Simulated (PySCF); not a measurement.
NICS in isomers of C6H4F3N3.

NICS = −σ at a ghost point: NICS(0) at the centroid of the ring atoms, NICS(1) 1 Å to either side along the normal of their mean plane, zz for the tensor component along that normal. Level: GIAO PBE0/pcSseg-1 (PySCF, non-relativistic, gas phase) on the GFN2-xTB geometries, one conformer each. Atom numbers follow the mapped SMILES.

**Question.** Order these rings by mean NICS(1)zz, lowest (most negative) first (ppm).
A. ring N4–C5–C6–N11–N12 in `[CH:1]#[C:2][CH2:3][n:4]1[cH:5][c:6]([C:7]([F:8])([F:9])[F:10])[n:11][n:12]1`
B. ring N4–N5–C6–C7–N12 in `[CH:1]#[C:2][CH2:3][n:4]1[n:5][cH:6][c:7]([C:8]([F:9])([F:10])[F:11])[n:12]1`
C. ring C3–C4–N5–N6–N7–C8 in `[CH2:1]=[CH:2][c:3]1[cH:4][n:5][n:6][n:7][c:8]1[C:9]([F:10])([F:11])[F:12]`

**Answer.** B (-33.0), A (-31.9), C (-26.8).

| SMILES | ring | NICS(0) | NICS(1) | NICS(1)zz | HOMA | rms pucker (Å) | ring atoms with four or more neighbours |
| --- | --- | --- | --- | --- | --- | --- | --- |
| C#CCn1ncc(C(F)(F)F)n1 | 5-membered ring with 3 N; formal bonds all aromatic | -14.0 | -13.4 | -33.0 | 0.99 | 0.00 | 0 |
| C#CCn1cc(C(F)(F)F)nn1 | 5-membered ring with 3 N; formal bonds all aromatic | -13.1 | -13.0 | -31.9 | 0.95 | 0.00 | 0 |
| C=Cc1cnnnc1C(F)(F)F | 6-membered ring with 3 N; formal bonds all aromatic | -4.8 | -11.4 | -26.8 | 0.95 | 0.01 | 0 |

NICS(0) gives the same order. The isotropic NICS(1) gives the same order. HOMA uses Krygowski's 1993 parameters. NICS(1) and NICS(1)zz are means over the two faces.

Timing: 3 timed runs behind this (PBE0/pcSseg-1 NMR shielding; inputs of 16 atoms) took 42 s to 2.6 min of wall time each, on one thread of Arm Neoverse V1 (where recorded). Some machines were shared with other jobs, which can slow a run.
